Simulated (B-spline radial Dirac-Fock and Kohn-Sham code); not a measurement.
Model: Dirac-Fock (average of configuration) total-energy differences with a finite nucleus, the Breit interaction including its frequency dependence, and self-energy and vacuum-polarisation corrections. Program: an atomic code on a B-spline grid. Free neutral atoms.

Question: Order these X-ray lines by photon energy, lowest first.
A. Mo Kα2
B. Ac Lα2
C. U Lγ3
D. Am Lβ4
E. Po Lβ4
F. Cf Lγ1

Answer: B (12498.6 eV), E (13084.6 eV), A (17372.9 eV), D (18063.8 eV), C (20712.8 eV), F (24111.9 eV).

Question: Order these X-ray lines by photon energy, lowest first.
A. Sm Kα1
B. Ba Kβ2''
C. Tm Kβ2''
D. Dy Kβ2'
E. No Lγ2
F. Lu Kα2

Answer: E (27335.9 eV), B (37233.5 eV), A (40116.3 eV), F (52960.1 eV), D (53482.7 eV), C (59000.9 eV).

Values without a named source are computed, but for edge energies of neutral atoms, which are taken from tables.
